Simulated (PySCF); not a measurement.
**One change at a time: excitation energies**

Computed, not measured: PySCF, TDDFT CAM-B3LYP/def2-SVPD, vertical, gas phase, core orbitals frozen in the response. Geometries: GFN2-xTB; one conformer of each isolated species. Triplets are in the Tamm–Dancoff approximation. 'Strongest' means the level of largest summed f among the lowest 8 singlets; it needn't be the same kind of state in each.

Parent: `CC(=O)C#C[Si@H]([SiH3])P`, with lowest singlet excitation energy 4.00 eV, oscillator strength of the strongest level 0.23, lowest triplet energy 3.46 eV, HOMO energy -8.77 eV. Its spectrum: 310 nm (f 0.000); 262 nm (f 0.016); 234 nm (f 0.228); 204 nm (f 0.069); 198 nm (f 0.037).

How do these changes move the values? P replaced by N (`CC(=O)C#C[Si@H](N)[SiH3]`); terminal P group replaced by H (`CC(=O)C#C[SiH2][SiH3]`); Si replaced by C (`CC(=O)C#C[Si@@H](C)P`); terminal Si group replaced by H (`CC(=O)C#C[SiH2]P`); terminal C group replaced by H (`O=CC#C[Si@H]([SiH3])P`).

```csv
change,SMILES,Δ S1 (eV),Δ f (strongest),Δ T1 (eV),Δ HOMO (eV)
P replaced by N,CC(=O)C#C[Si@H](N)[SiH3],-0.01,-0.06,-0.01,-0.40
terminal P group replaced by H,CC(=O)C#C[SiH2][SiH3],-0.01,+0.11,-0.01,-0.57
Si replaced by C,CC(=O)C#C[Si@@H](C)P,+0.01,+0.02,+0.01,-0.04
terminal Si group replaced by H,CC(=O)C#C[SiH2]P,-0.01,-0.01,-0.01,-0.13
terminal C group replaced by H,O=CC#C[Si@H]([SiH3])P,-0.20,+0.06,-0.24,-0.08
```

S1 falls most with terminal C group replaced by H (-0.20 eV), and none raises it by more than 0.03 eV. S1 is simply the lowest singlet of each species and needn't be the same kind of state throughout. Over these 5 changes the shifts of S1 and of the HOMO–LUMO gap correlate with r = 0.73.

Lowest levels of each derivative:
- `CC(=O)C#C[Si@H](N)[SiH3]`: 3.99 eV (f 0.000); 4.79 eV (f 0.001); 5.44 eV (f 0.165)
- `CC(=O)C#C[SiH2][SiH3]`: 3.99 eV (f 0.000); 4.82 eV (f 0.001); 5.49 eV (f 0.190)
- `CC(=O)C#C[Si@@H](C)P`: 4.01 eV (f 0.000); 4.80 eV (f 0.010); 5.38 eV (f 0.249)
- `CC(=O)C#C[SiH2]P`: 3.99 eV (f 0.001); 4.80 eV (f 0.012); 5.39 eV (f 0.215)
- `O=CC#C[Si@H]([SiH3])P`: 3.80 eV (f 0.001); 4.57 eV (f 0.002); 5.07 eV (f 0.288)

Run times: 6 timed runs behind this (TDDFT CAM-B3LYP/def2-SVPD; inputs of 14 to 17 atoms) took 74 s to 2.4 min of wall time each (median 1.7 min), on one thread of Arm Neoverse N1. The hosts were shared, so the times are rough.
